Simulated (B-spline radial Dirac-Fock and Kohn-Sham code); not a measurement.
# 6p3/2 photoionisation of Hs⁵⁺ near threshold

System: the Hs⁵⁺ ion in the configuration [Rn] 5f14 6d3 (predicted ground configuration). The computed 6p3/2 threshold is 104.4 eV; without correlation, outer thresholds are uncertain by 1 to 2 eV. With an open shell the threshold is an average over the terms of the final ion.

The run's input, task.json:

```json
{"items": [{
  "Z": 108,
  "q": 5,
  "cfg": [[1, 0, 2], [2, 0, 2], [2, 1, 6], [3, 0, 2], [3, 1, 6], [3, 2, 10], [4, 0, 2], [4, 1, 6], [4, 2, 10], [4, 3, 14], [5, 0, 2], [5, 1, 6], [5, 2, 10], [5, 3, 14], [6, 0, 2], [6, 1, 6], [6, 2, 3]],
  "A": 269,
  "rrms": 5.9666,
  "do": ["binding", "quiet", "photo", "scan"],
  "hv": [38.2, 104.0, 121.0, 155.0, 184.0, 244.0, 288.0, 875.0, 1040.0, 2050.0, 2340.0, 5670.0, 7450.0, 9150.0, 11100.0, 11600.0, 13300.0, 13600.0, 36000.0, 39000.0, 62700.0, 88800.0, 102000.0, 118000.0]
}]}
```

Command: `python xray_run.py task.json out`

Method: the independent-particle Dirac-Slater model, thresholds from Dirac-Fock. Computed with a radial B-spline solver. Interchannel coupling and autoionising resonances are not included, so magnitudes near threshold are approximate.

```
kinetic energy (eV)  σ (Mb)      β
                1.5   0.544   1.15
                1.9   0.539   1.14
                2.3   0.532   1.13
                2.9   0.524   1.12
                3.7   0.514   1.10
                4.6   0.502   1.08
                5.7   0.487   1.05
                7.2   0.469   1.01
                9.0   0.448   0.96
               11.2   0.423   0.90
               14.0   0.399   0.83
               17.5   0.378   0.75
               21.9   0.348   0.64
               27.4   0.314   0.51
               34.2   0.280   0.36
               42.8   0.247   0.20
               53.5   0.214   0.02
               66.9   0.183  -0.15
               83.7   0.156  -0.30
              104.7   0.131  -0.41
              130.9   0.111  -0.46
              163.6  0.0930  -0.46
              204.6  0.0781  -0.41
              255.8  0.0649  -0.30
              319.9  0.0530  -0.16
              400.0  0.0424   0.00
```

The cross section shows no minimum in this range. It is largest at the lowest energy, 0.544 Mb. β ranges from -0.46 (at 163.6 eV) to 1.15.

Run: 7.2 s of CPU time on 1 thread of Intel(R) Xeon(R) 6975P-C (shared host), peak memory 0.48 GiB.
